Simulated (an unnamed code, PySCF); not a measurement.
Species: C3H11NSi (charge 0, singlet). SMILES: C[Si](C)(C)N
Geometry from a B3LYP-D3(BJ)/def2-TZVP (unnamed code) optimisation:
```
Si
N 1 1.7334
H 2 1.0084 1 120.21
H 2 1.0084 3 110.34 1 146.80
C 1 1.8740 2 107.06 3 -48.36
H 5 1.0916 1 111.08 2 -59.99
H 5 1.0925 6 108.17 1 122.09
H 5 1.0933 6 107.85 7 115.79
C 1 1.8740 2 107.06 3 -168.09
H 9 1.0916 1 111.08 2 59.99
H 9 1.0925 10 108.17 1 -122.09
H 9 1.0933 10 107.85 11 -115.79
C 1 1.8817 2 113.90 3 71.78
H 13 1.0929 1 111.16 2 -59.91
H 13 1.0929 14 107.60 1 -121.92
H 13 1.0934 14 107.68 15 -115.82
```

PBE beside other levels, property by property. Valence correlation only, unless marked. UHF or UKS for open shells. Spin-orbit coupling is left out. No relativistic terms. CBS marks a two-point X^-3 extrapolation of the correlation energy; Hartree-Fock from the larger set. Rows marked 298 K are enthalpies with B3LYP-D3(BJ) harmonic zero-point and thermal terms from PySCF. Atomisation energies are electronic, to ground-state atoms; the column to compare with has the core term from cc-pwCVTZ added, other frozen-core levels have none. The coupled-cluster column (unnamed code) is a level with limits of its own: CCSD(T)/CBS(cc-pV(T+d)Z,cc-pV(Q+d)Z).

```csv
property,wB97M-V/def2-TZVPD (unnamed code),"RI-MP2/CBS(cc-pV(T+d)Z,cc-pV(Q+d)Z) (unnamed code)",CCSD(T)/cc-pV(D+d)Z (unnamed code),coupled cluster
atomisation energy (kcal/mol),1436.4,1442.7,1320.2,1438.5
"C-Si bond dissociation enthalpy, 298 K, to C[Si](C)N + [CH3] (CH3) (kcal/mol)",93.3,95.6,86.8,92.3
"proton affinity at N, enthalpy at 298 K, to C[Si](C)(C)[NH3+] (kcal/mol)",219.6,219.9,229.1,221.4
```

Q: What does PBE/def2-TZVPD (unnamed code) give for each property, and on which side of coupled cluster does it fall?

A: 
- atomisation energy: PBE lies 0.7 kcal/mol above coupled cluster; PBE gives 1439.2 kcal/mol.
- C-Si bond dissociation enthalpy, 298 K, to C[Si](C)N + [CH3] (CH3): PBE lies 7.5 kcal/mol below coupled cluster; PBE gives 84.8 kcal/mol.
- proton affinity at N, enthalpy at 298 K, to C[Si](C)(C)[NH3+]: PBE lies 1.1 kcal/mol above coupled cluster; PBE gives 222.5 kcal/mol.
